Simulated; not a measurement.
Reactions of `O[SiH2][SiH2]CF`.

Program: an electronic-structure code. Geometries: PBE0-D4/def2-TZVP. ΔE: electronic, gas phase. CBS: MP2 limit from def2 TZ/QZ plus the TZ coupled-cluster correction, frozen cores. This one scheme is used for every species. def2 core potentials past Kr. For Ge, Se, Sn outer-core shells are correlated without core-valence functions, which leaves a few kJ/mol of doubt a bond. Scalar relativity is left out up to krypton. One conformer a species, not always the lowest. Close contacts that the SMILES don't draw, and that count in the energies: Al···F 2.01 Å in `FC[Se][AlH2]`.

```
                                                                  reaction  CCSD(T)/CBS(def2) (kJ/mol)
`O[SiH2][SiH2]CF` + `[OH][GeH2][OH]` → `O[SiH2][O][GeH2][OH]` + `FC[SiH3]`                           ?
                     `O[SiH2][SiH2]CF` + `OCO` → `OCO[SiH2]O` + `FC[SiH3]`                           ?
                             `O[SiH2][SiH2]CF` + H₂ → `FC[SiH3]` + silanol                         -27
             `O[SiH2][SiH2]CF` + `CC(O)=S` → `CC(=S)O[SiH2]O` + `FC[SiH3]`                         -87
       `O[SiH2][SiH2]CF` + `[Cl][SnH3]` → `O[SiH2][SnH2][Cl]` + `FC[SiH3]`                         -40
           `O[SiH2][SiH2]CF` + `O[SiH2]S` → `O[SiH2]O[SiH2]S` + `FC[SiH3]`                        -142
      `O[SiH2][SiH2]CF` + `[AlH2][SeH]` → `FC[Se][AlH2]` + `O[SiH2][SiH3]`                          17
 `O[SiH2][SiH2]CF` + `O[SiH2][SiH3]` → `O[SiH2]O[SiH2][SiH3]` + `FC[SiH3]`                        -142
          `O[SiH2][SiH2]CF` + `O=CO` → `O=CO[SiH2][SiH2]O` + fluoromethane                           ?
      `O[SiH2][SiH2]CF` + `[SiH3][SeH]` → `FC[Se][SiH3]` + `O[SiH2][SiH3]`                          19
```

Fill in the missing values. (Estimate.)

The calculation gave: `O[SiH2][SiH2]CF` + `[OH][GeH2][OH]` → `O[SiH2][O][GeH2][OH]` + `FC[SiH3]`: -140.9 kJ/mol; `O[SiH2][SiH2]CF` + `OCO` → `OCO[SiH2]O` + `FC[SiH3]`: -121.0 kJ/mol; `O[SiH2][SiH2]CF` + `O=CO` → `O=CO[SiH2][SiH2]O` + fluoromethane: -116.2 kJ/mol.

Largest T1 diagnostic: 0.017, for `CC(O)=S`.

Wall-clock times of runs on species here (2 to 13 atoms): PBE0-D4/def2-TZVP relaxation (23 runs), 0.15 to 56 s each on 2 to 4 threads, plus one NVIDIA H100 GPU for 3 of the runs; PBE0-D4/def2-TZVP vibrational analysis (13 runs), 0.15 s to 5.7 min each on 2 to 4 threads. They ran on various AMD EPYC, Arm Neoverse and Intel Xeon processors (where recorded). Some hosts and some GPUs were shared, and the program was a development build.
